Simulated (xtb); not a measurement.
xtb input:

```bash
xtb mol.xyz --gfn 2 --sp --chrg -1 --uhf 2
```
mol.xyz:
```
2

Sn    -0.00000000    -0.00000000    -0.03502570
H      0.00000000     0.00000000     1.75128499
```

Task: Which total energy does the run end on?

Result: -2.67409 Eh (GFN2-xTB).
